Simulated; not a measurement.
The numbers below are computed, except where a source is named.
Rn II, 85 electrons, occupied as [Hg] 6p5. Level of theory: Dirac Kohn-Sham, PBEsol, spin-unpolarised, spherical densities, finite nucleus; open shells fill j = l - 1/2 first; Fermi nuclear charge, rms radius 5.6915 fm (a radial shooting solver on a logarithmic mesh with Libxc functionals).

Radial electron density D(r) = 4 pi r^2 rho(r):

r (bohr)  D(r) (e/bohr)
0.001444          26.50
0.001957          39.00
0.002652          55.58
0.003565          75.34
0.004832          97.38
0.006548          116.9
0.008874          128.0
0.01193           126.8
0.01617           117.3
0.02192           114.8
0.0297            133.1
0.03993           158.8
0.05412           158.4
0.07335           133.9
0.0994            139.6
0.1336            155.5
0.1811            116.0
0.2455            92.72
0.3327            107.9
0.4473            73.78
0.6062            37.38
0.8215            28.88
1.113             17.32
1.497             8.583
2.029             4.891
2.75              2.193
3.726            0.5326
5.01            0.06371
6.79           0.002663

D(r) has 4 maxima, at r = 0.00993, 0.0465, 0.128, 0.325 bohr, and minima at 0.0199, 0.0820, 0.232 bohr, inside which lie 2.05, 10.97, 30.12 electrons.

Cost: the calculation behind this took 0.22 s of wall time on one thread (processor not recorded).
